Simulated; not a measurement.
Problem. These are the eigenvalues of the occupied orbitals of an atom or ion with whole-number occupations (eV). Method: scalar-relativistic Kohn-Sham, SCAN, spin-unpolarised, spherical densities, finite nucleus; meta-GGA in the generalised Kohn-Sham scheme; Fermi nuclear charge, rms radius of each element as measured or else 0.836 A^(1/3) + 0.57 fm; computed with a radial shooting solver on a logarithmic mesh with Libxc functionals.

1s: -116075.0
2s: -21765.25
2p: -18095.28
3s: -5534.737
3p: -4511.426
3d: -3618.359
4s: -1441.323
4p: -1105.674
4d: -765.4735
4f: -406.2746
5s: -343.9283
5p: -240.2307
5d: -129.4093
6s: -74.0985
6p: -47.2134
5f: -29.0082
6d: -20.5823
7p: -13.3560

Which element is it, and in what charge state? The configuration may be excited.

Solution. Z = 92, uranium, charge +2: U2+ in [Rn] 5f1 6d1 7p2. The list shows which subshells hold electrons but not how many an open one holds; the 1s level, -4265.7 hartree, gives Z - s = 92.4 by -(Z - s)^2/2, which with screening and relativity narrows Z to a few neighbours, and the depths of the outer levels then fix element, charge and occupations together.

Cost: the run behind this took 0.19 s of wall time on one thread (processor not recorded).
